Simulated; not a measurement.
`N=CB[SiH3]` + `[NH2][GaH][NH2]` → `[NH2][GaH][SiH3]` + `N=CBN`  (redistribution)

Computed with an electronic-structure code on PBE0-D4/def2-TZVP structures; ΔE is electronic, products minus reactants. CBS: MP2 limit from def2 TZ/QZ plus the TZ coupled-cluster correction, frozen cores. Functionals use def2-TZVPP. B3LYP here is the variant with VWN-RPA as its local correlation; programs differ in this. For Ga outer-core shells are correlated without core-valence functions, which leaves a few kJ/mol of doubt a bond. Scalar relativity is left out up to krypton. Each species was taken in one conformer, which may not be the lowest.

`N=CB[SiH3]`:

```xyz
10

N    -0.713    2.232   -0.385
C    -0.694    1.183    0.341
B     0.603    0.326    0.275
Si    0.574   -1.637   -0.192
H    -1.644    2.652   -0.417
H    -1.588    0.829    0.877
H     1.657    0.862    0.449
H    -0.793   -2.211   -0.323
H     1.293   -1.832   -1.483
H     1.305   -2.405    0.858
```

`[NH2][GaH][NH2]`:

```xyz
8

N    -0.715   -0.925   -1.057
Ga   -0.333   -0.162    0.546
N     1.001    1.070    0.580
H    -0.215   -0.743   -1.910
H    -1.403   -1.647   -1.172
H    -1.115   -0.544    1.832
H     1.262    1.576    1.407
H     1.518    1.376   -0.226
```

`[NH2][GaH][SiH3]`:

Cartesian coordinates in Å:
```
N 1.456 0.174 -1.322
Ga -0.295 0.303 -0.859
Si -0.873 -0.286 1.398
H 1.816 0.394 -2.236
H 2.184 -0.125 -0.696
H -1.257 0.792 -1.996
H -1.500 0.865 2.107
H 0.321 -0.708 2.183
H -1.853 -1.409 1.422
```

`N=CBN`:

Z-matrix (Å, degrees):
```
C
B 1 1.572
N 1 1.273 2 120.7
H 1 1.106 2 118.7 3 180.0
N 2 1.388 1 118.9 3 -179.9
H 2 1.194 1 121.2 3 0.1
H 3 1.022 1 111.4 2 180.0
H 5 1.005 2 123.2 1 180.0
H 5 1.007 2 123.3 1 0.0
```

CCSD(T)/CBS gives -149.3 kJ/mol.

(1) Another level gave -159.4 kJ/mol. Which?
A. PBE-QIDH/def2-TZVPP
B. B3LYP/def2-TZVPP
C. PBE-D4/def2-TZVPP
D. LDA (SPW92)/def2-TZVPP

Largest T1 diagnostic among the species: 0.015.

Answers

(1) B. B3LYP -159.4, PBE-QIDH -154.0, PBE-D4 -164.0, LDA (SPW92) -170.5 kJ/mol.

From PBE to PBE0 (25 % exact exchange), in def2-TZVPP and without D4, ΔE moves by +3.9 kJ/mol. In def2-TZVPP, CCSD(T) changes the Hartree–Fock value by −9.8 kJ/mol (the triples alone add −2.3 kJ/mol) and MP2 changes it by −7.7 kJ/mol.

CCSD(T)/CBS has its own doubt, a few kJ/mol and more with outer-core shells, so smaller differences from it don't rank the levels.

Wall-clock times of runs on species here (8 to 10 atoms): PBE-D4/def2-TZVPP single point (4 runs), 1.7 to 6 s each on 2 threads; PBE0-D4/def2-TZVPP single point (4 runs), 2.7 to 5.5 s each on 2 threads; PBE0-D4/def2-TZVP relaxation (4 runs), 12 s to 2.4 min each on 2 threads; CCSD(T)/def2-TZVPP single point (4 runs), 2.4 s to 2.6 min each on 2 threads, plus one NVIDIA H100 GPU for one of the runs; PBE0-D4/def2-TZVP vibrational analysis (4 runs), 69 s to 4 min each on 2 threads. They ran on various AMD EPYC and Arm Neoverse processors. The hosts and some GPUs were shared with other jobs. The program was a development build.
